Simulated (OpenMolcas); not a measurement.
Ni3+ with 4 ligands (hydrogen cyanide (N-bound)) in tetrahedral coordination (Td). Ligand basis ANO-RCC-VDZP.

```json
{"Program": "OpenMolcas", "Method": "CASSCF", "Basis": "ANO-RCC-VDZP [5s4p2d1f]", "Scalar Hamiltonian": "DKH2, point nucleus", "Active space": "7 electrons in 5 orbitals (3d)", "State averaging": "2S+1 = 4 even, 10 roots; 2S+1 = 2 even, 40 roots", "Spin-orbit coupling": "RASSI with atomic mean-field integrals over the reference wave functions"}
```

All ligands move together. At R = 1.81 Å the first state of the same spin is 7689 cm-1, and at R = 1.92 Å it is 5825 cm-1.

A third run gives 9958 cm-1. What distance was it run at?

With a power law R^-n the two known points give n = -ln(5825 / 7689) / ln(1.92 / 1.81) = 4.71. Then R = 1.81 × (7689 / 9958)^(1/4.71) = 1.713 Å. The run was at 1.71 Å, so the estimate is off by +0.003 Å.

Without dynamic correlation the repulsion within the d shell is too large (B by tens of per cent), so at a given field states of lower spin stand too high. Ligand-to-metal charge-transfer states are missing. With no ligand orbital active B as a rule stays too high, so bands that hang on it stand too high and its fall with covalency is understated. No π* orbital is active, which lowers the field, and the bond length is a model value, so 10Dq can be off either way by tens of per cent, and charge-transfer states below the high d-d states are missing. The least metal-like active orbital is 84 % on the metal (Löwdin) and no ligand orbital is active, so the numbers are rough (holds for R = 1.71). No measured value stands beside these numbers; the geometry is a model, was not optimised and need not be the one that this ion takes.

Time and hardware: 3 timed runs behind this (inputs of 13 atoms) needed 63 to 85 s of wall time each, on one thread of Arm Neoverse V1 or Arm Neoverse V2. Launch command: `OMP_NUM_THREADS=1 MOLCAS_MEM=2457 MOLCAS_PROJECT=a pymolcas a.inp > a.log`. The hosts were shared, so the times are rough.
